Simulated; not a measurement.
Relaxation of C$_{2}$H$_{8}$FGa (12 atoms, charge 0, multiplicity 1), to a largest force component of 0.03 eV/Å in at most 50 steps.

The calculation used RKS PBE-D4/def2-SVP.

```xyz
12
Properties=species:S:1:pos:R:3:forces:R:3
Ga -0.092 0.222 0.159 0.05 -0.35 -0.12
C 0.033 0.115 2.141 -0.01 0.11 0.16
H -0.906 -0.291 2.571 -0.09 -0.05 0.05
H 0.856 -0.583 2.403 0.07 -0.10 -0.02
C 0.341 1.479 2.781 -0.04 -0.01 0.03
H 0.534 1.388 3.867 0.02 0.02 0.13
H 1.235 1.958 2.337 0.10 0.01 -0.04
H -0.498 2.193 2.667 -0.08 0.04 -0.04
H 1.278 0.310 -0.629 0.02 0.02 -0.04
H -1.477 0.338 -0.587 -0.07 0.03 -0.01
F -0.261 -2.573 0.871 0.00 0.08 -0.41
H -0.204 -2.138 1.694 0.03 0.20 0.33
```

**Question.** Where does it end, and by what steps?

**Answer.** The run converged. The force dipped under the threshold on the way, but the program's further checks kept it going. After 30 steps the energy has fallen by 0.198 eV; F11 moved furthest, 1.29 Å.

| step | energy less start (eV) | largest force component (eV/Å) | accepted |
| --- | --- | --- | --- |
| 0 | 0.0000 | 0.415 | yes |
| 2 | -0.1381 | 0.394 | yes |
| 4 | -0.1561 | 0.076 | yes |
| 6 | -0.1573 | 0.017 | yes |
| 8 | -0.1607 | 0.047 | yes |
| 10 | -0.1636 | 0.188 | yes |
| 12 | -0.1684 | 0.089 | yes |
| 14 | -0.1706 | 0.132 | yes |
| 16 | -0.1732 | 0.025 | yes |
| 18 | -0.1723 | 0.304 | no |
| 20 | -0.1769 | 0.012 | yes |
| 22 | -0.1796 | 0.243 | no |
| 24 | -0.1857 | 0.123 | yes |
| 26 | -0.1905 | 0.218 | yes |
| 28 | -0.1955 | 0.099 | yes |
| 30 | -0.1983 | 0.026 | yes |

```xyz
12
Properties=species:S:1:pos:R:3
Ga -0.457 0.015 0.208
C -0.406 0.186 2.233
H -1.446 0.434 2.544
H -0.246 -0.794 2.763
C 0.591 1.229 2.754
H 0.567 1.335 3.860
H 1.635 0.986 2.466
H 0.376 2.230 2.326
H 0.598 0.880 -0.593
H -1.712 -0.669 -0.469
F 0.784 -1.852 0.649
H 0.556 -1.564 1.533
```

Whether the end is a true minimum wasn't checked by a vibrational analysis.

The run took 62 s on 4 threads of Arm Neoverse N1, with other jobs on the host, peak memory 0.16 GiB.
